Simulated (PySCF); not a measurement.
Structure problem from calculated spectra and properties.

Elements present: B, C, H and O. Monoisotopic mass: 134.0903 u.

* Triplet: lowest triplet excitation (Tamm–Dancoff): 2.61 eV [TDA CAM-B3LYP/def2-SVPD]
* UV, strongest line: among the 10 lowest singlet transitions: S6 at 6.01 eV (206 nm, f = 0.501) [TDDFT CAM-B3LYP/def2-SVPD]
* Valence photoelectron: vertical ionisation energy: 7.97 eV [ΔSCF CAM-B3LYP/def2-SVPD]
* Rotational structure: rotational constants A, B, C: 1.915, 1.141, 0.722 GHz [PBE0-D3(BJ)/def2-SVP]
* UV, first state: lowest singlet excitation: 4.19 eV (296 nm, f = 0.148) [TDDFT CAM-B3LYP/def2-SVPD]
* 1H NMR: chemical shifts (computed TMS as zero) by class: 7.90 (1 H), 7.84 (1 H), 7.22 (1 H), 6.96 (1 H), 6.66 (1 H), 3.76 (3 H), 1.02 (3 H) ppm [GIAO CAM-B3LYP/pcSseg-1]
* Polarisability: 121.7 au [CAM-B3LYP/def2-SVPD]
* NMR, other nuclei: isotropic shieldings of nuclei other than C and H, by class: 47 (1 B), 193 (1 O) ppm [GIAO CAM-B3LYP/pcSseg-1]
* Dipole: 2.41 D [CAM-B3LYP/def2-SVPD]
* 13C NMR: chemical shifts (computed TMS as zero) by class: 195.8 (1 C), 159.8 (1 C), 157.7 (1 C), 144.1 (1 C), 135.7 (1 C), 126.3 (1 C), 54.5 (1 C), 9.1 (1 C) ppm [GIAO CAM-B3LYP/pcSseg-1]

Electronic properties: PySCF, gas phase, density fitting. Levels stand in brackets. Geometry: PBE0-D3(BJ)/def2-SVP, one conformer, isolated molecule. NMR values are class means; diastereotopic atoms form classes of their own.

Question: Which formula fits the mass and the elements?

Answer: C8H11BO (calculated 134.0903). No other formula that holds each of these elements comes within 0.0003 u with a fitting electron parity and a possible valence count.

Question: Give a SMILES that accounts for the data.

Answer: Numbering: `[CH3:1][O:2][C:3]1=[CH:4][CH:5]=[CH:6][CH:7]=[CH:8][B:9]1[CH3:10]`. 8 carbons fall into 8 classes; from least to most shielded: unsaturated ring carbon [C3] (195.8 ppm), unsaturated ring CH carbon [C7] (159.8 ppm), unsaturated ring CH carbon [C8] (157.7 ppm), unsaturated ring CH carbon [C5] (144.1 ppm), unsaturated ring CH carbon [C6] (135.7 ppm), unsaturated ring CH carbon [C4] (126.3 ppm), methoxy carbon [C1] (54.5 ppm), chain sp3 carbon bound to boron [C10] (9.1 ppm). Hydrogen classes from least to most shielded: 1 H on an unsaturated ring CH carbon, C7 (7.90 ppm), 1 H on an unsaturated ring CH carbon, C8 (7.84 ppm), 1 H on an unsaturated ring CH carbon, C5 (7.22 ppm), 1 H on an unsaturated ring CH carbon, C6 (6.96 ppm), 1 H on an unsaturated ring CH carbon, C4 (6.66 ppm), 3 H on a methoxy carbon, C1 (3.76 ppm, a mean of values up to 0.7 ppm apart in this geometry), 3 H on an sp3 carbon bound to boron, C10 (1.02 ppm). The other shieldings belong to: 47 ppm, ring boron [B9]; 193 ppm, ether oxygen [O2]. S1 is mainly HOMO→LUMO (weight 0.73); the largest Löwdin shares of the orbital it empties are 0.16 on an unsaturated ring CH carbon, 0.13 on the ether oxygen, 0.13 on an unsaturated ring CH carbon and 0.13 on the unsaturated ring carbon, of the orbital it fills 0.18 on each of 2 atoms of one kind (unsaturated ring CH carbon), 0.13 on an unsaturated ring CH carbon and 0.13 on the unsaturated ring carbon. By its constants the optimised geometry is an asymmetric top. Structure: `C1C=C(OC)B(C)C=CC=1`. Computed isomers that give other values at the same levels: `CB(C)c1ccc(O)cc1` (rotational constant A: 3.292 GHz; this holds for the one conformer computed). The assignments are read from this structure; whether some other isomer fits the data as well wasn't checked.

Conformer computed: `[CH3:1][O:2][C:3]1=[CH:4][CH:5]=[CH:6][CH:7]=[CH:8][B:9]1[CH3:10]`: C1–O2–C3–C4 0°.

Wall-clock times with 21 atoms in the input: CAM-B3LYP/pcSseg-1 NMR shielding, 69 s; TDDFT CAM-B3LYP/def2-SVPD, 6.4 min; PBE0-D3(BJ)/def2-SVP geometry optimisation (2 runs), 3.4 to 11 min each. They ran on one thread of Arm Neoverse V2 (where recorded). This isn't a like-for-like benchmark. Some hosts were shared, so the times are rough.
